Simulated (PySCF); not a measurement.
Molecule: `Br[SiH2]OC1CC1`, C3H7BrOSi.

Cartesian coordinates in Å; atom numbers follow the order of the lines, from 1:
```xyz
13

Br    2.944   -0.630    2.502
Si    1.951    0.327    0.776
O     0.321    0.091    0.983
C    -0.617    0.453    0.020
C    -1.848   -0.378   -0.069
C    -0.821   -0.435   -1.171
H     2.437   -0.324   -0.471
H     2.290    1.777    0.786
H    -0.718    1.537   -0.121
H    -2.802    0.120   -0.257
H    -1.895   -1.230    0.613
H    -0.200   -1.333   -1.226
H    -1.050    0.023   -2.137
```

Geometry PBE0-D3(BJ)/def2-SVP throughout; GIAO in PySCF 2.14.0 with density-fitted response routines, gas phase, one conformer, non-relativistic; equivalent atoms averaged; basis pcSseg-1.

Question: How do the absolute shieldings σ depend on the functional? (ppm; last column core-seconds on shared hosts with different chips, so compare them loosely)

Answer: 
| functional | kind | Br1 | Si2 | O3 | C4 | C5/C6 | H7/H8 | H9 | H11/H12 | H10/H13 | core-s |
| --- | --- | --- | --- | --- | --- | --- | --- | --- | --- | --- | --- |
| HF | Hartree–Fock | 2757.3 | 408.2 | 309.3 | 151.7 | 185.8 | 26.83 | 28.70 | 30.92 | 31.19 | 12 |
| LDA | LDA | 2539.7 | 312.1 | 256.9 | 128.1 | 171.6 | 24.78 | 27.29 | 30.12 | 30.29 | 22 |
| PBE | GGA | 2568.7 | 336.4 | 257.4 | 128.8 | 170.8 | 25.40 | 27.75 | 30.52 | 30.67 | 27 |
| BLYP | GGA | 2549.5 | 330.1 | 252.3 | 123.9 | 166.0 | 25.72 | 27.95 | 30.71 | 30.84 | 27 |
| BP86 | GGA | 2567.6 | 335.5 | 258.3 | 128.3 | 170.3 | 25.50 | 27.80 | 30.57 | 30.74 | 27 |
| OPBE | GGA | 2606.6 | 362.2 | 267.7 | 135.1 | 175.8 | 25.53 | 27.79 | 30.50 | 30.67 | 27 |
| KT2 | GGA | 2581.7 | 362.4 | 257.5 | 133.1 | 174.7 | 25.45 | 27.67 | 30.53 | 30.68 | 40 |
| KT3 | GGA | 2593.3 | 372.0 | 260.3 | 132.8 | 173.5 | 25.82 | 27.89 | 30.67 | 30.80 | 40 |
| B97-D | GGA | 2577.0 | 353.3 | 261.6 | 129.1 | 170.1 | 25.86 | 27.98 | 30.73 | 30.88 | 40 |
| B3LYP | global hybrid | 2599.6 | 344.3 | 267.1 | 130.2 | 170.7 | 25.95 | 28.07 | 30.69 | 30.87 | 30 |
| PBE0 | global hybrid | 2629.5 | 354.5 | 274.8 | 136.0 | 176.0 | 25.76 | 27.95 | 30.55 | 30.75 | 14 |
| mPW1PW91 | global hybrid | 2628.6 | 353.5 | 274.8 | 135.1 | 175.0 | 25.85 | 28.02 | 30.59 | 30.79 | 29 |
| WP04 | global hybrid | 2578.8 | 349.3 | 266.0 | 121.0 | 162.5 | 26.76 | 28.35 | 30.77 | 31.01 | 17 |
| B97-2 | global hybrid | 2626.3 | 362.3 | 274.8 | 135.6 | 175.3 | 25.97 | 28.07 | 30.66 | 30.85 | 18 |
| BHandHLYP | global hybrid | 2663.1 | 366.9 | 284.8 | 138.6 | 176.7 | 26.28 | 28.27 | 30.71 | 30.93 | 18 |
| CAM-B3LYP | range-separated hybrid | 2623.0 | 348.2 | 277.9 | 134.6 | 174.2 | 25.98 | 28.06 | 30.60 | 30.79 | 27 |
| wB97X-D | range-separated hybrid | 2641.1 | 356.4 | 280.3 | 136.6 | 175.9 | 25.99 | 28.11 | 30.63 | 30.85 | 26 |
| LC-wPBE | range-separated hybrid | 2662.2 | 358.6 | 293.1 | 141.1 | 179.7 | 26.04 | 28.10 | 30.51 | 30.75 | 28 |

Question: Which nucleus moves most, in ppm?

Answer: Br1 (bromine bonded to Si): from 2539.7 ppm with LDA to 2757.3 ppm with HF. The smallest spread is 0.80 ppm, at H11/H12. Proton shifts span only some 12 ppm, so a few tenths of a ppm matter as much there as several ppm in carbon.

Relativistic effects, spin–orbit coupling among them, are left out; they matter for Br and for the light atoms bonded to it.

Hardware used for the timed runs behind this: one thread of Arm Neoverse N1 or Arm Neoverse V1 (where recorded). Some machines were shared with other jobs.
